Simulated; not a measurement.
The numbers below are computed, except where a source is named.
Species: Fm LI. Configuration: [Kr] 4d10 4f4. Code: a radial shooting solver on a logarithmic mesh with Libxc functionals. Model: scalar-relativistic Kohn-Sham, BLYP, spin-polarised, spherical densities, finite nucleus; open shells are filled with parallel spins first (spin-orbit coupling, left out, can overturn this in heavy ions); Fermi nuclear charge, rms radius 5.89 fm (estimated from 0.836 A^(1/3) + 0.57 fm).

Normalised radial functions P(r) = r R(r), r in bohr:

```
   r/bohr * 4p down, o 4d up, + 4f up (the largest magnitude, 2.08, reaches the edge; | marks zero, & curves that meet)
 0.001773                             &*
 0.002603                             &*
 0.003791                             & *
 0.005566                             &  *
 0.008106                             &    *
   0.0119                             +o      *
  0.01733                             + o        *
  0.02545                             +   o        *
  0.03706                             |+      o *
  0.05441                             *  +          o
  0.07925               *             |      +          o
   0.1154             *               |          o  +
   0.1695                    o        |    *                  +
   0.2468   o                         |                          &
   0.3624       o                     |                 +   *
   0.5278                      o      |     &
   0.7748                            o*+
    1.128                             &
```

4p down: eigenvalue -3503.6 eV, 2 radial nodes at r = 0.0540, 0.159 bohr, <r> = 0.287 bohr, 90 % of the charge inside 0.411 bohr. 4d up: eigenvalue -3078.6 eV, 1 radial node at r = 0.145 bohr, <r> = 0.288 bohr, 90 % of the charge inside 0.421 bohr. 4f up: eigenvalue -2683.4 eV, 0 radial nodes, <r> = 0.267 bohr, 90 % of the charge inside 0.397 bohr.

The run behind this took 0.3 s (wall time) on one thread (processor not recorded).
